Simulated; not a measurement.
Reactions of BClFH₄NSi, SMILES `NB(F)[SiH2]Cl`.

Program: an electronic-structure code. Geometries: PBE0-D4/def2-TZVP. ΔE: electronic, gas phase. CCSD(T)/CBS is the MP2 limit (def2-TZVPP, def2-QZVPP) plus CCSD(T) − MP2 in def2-TZVPP, frozen cores. This one scheme is used for every species. Elements past krypton have def2 core potentials. For Br, Te, V outer-core shells are correlated without core-valence functions, which leaves a few kJ/mol of doubt a bond. Scalar relativity is left out up to krypton. Each species was taken in one conformer, which may not be the lowest.

Task: Order these by ΔE at CCSD(T)/CBS, lowest first. (Estimate.)
A. `NB(F)[SiH2]Cl` + `C=CN(C)[SiH2]Cl` → `CB(N)F` + `C=CN([SiH2]Cl)[SiH2]Cl`
B. `NB(F)[SiH2]Cl` + HBr → `Cl[SiH2]Br` + `NBF`
C. `NB(F)[SiH2]Cl` + `[CH3][V](=[NH])([F])[Cl]` → `C[SiH2]B(N)F` + `[NH]=[V]([F])([Cl])[Cl]`
D. `NB(F)[SiH2]Cl` + `N[SiH2][TeH]` → `NB(F)[TeH]` + `N[SiH2][SiH2]Cl`
E. `NB(F)[SiH2]Cl` + `CC(N)=O` → `CC(=O)N[SiH2]Cl` + `NBF`
F. `NB(F)[SiH2]Cl` + CH₃SH → `CSB(N)F` + `[SiH3]Cl`
G. `NB(F)[SiH2]Cl` + `N[SiH2][SiH3]` → `[SiH3][SiH2]N[SiH2]Cl` + `NBF`
H. `NB(F)[SiH2]Cl` + `O[SiH](Cl)Cl` → `Cl[SiH2]O[SiH](Cl)Cl` + `NBF`

Result: A (-145.8 kJ/mol), H (-134.3 kJ/mol), B (-111.5 kJ/mol), G (-93.0 kJ/mol), E (-83.6 kJ/mol), F (-71.1 kJ/mol), C (-25.5 kJ/mol), D (+19.5 kJ/mol).

Largest T1 diagnostic: 0.031, for `[NH]=[V]([F])([Cl])[Cl]`, so its coupled-cluster energy is less sure.

Wall-clock times of runs on species here: PBE0-D4/def2-TZVP vibrational analysis (16 runs), 3.5 s to 6.3 min each. They ran on 2 to 4 threads of various AMD EPYC, Arm Neoverse and Intel Xeon processors (where recorded), plus one NVIDIA H100 GPU for 2 of the runs. Some shared hosts and GPUs; development build.
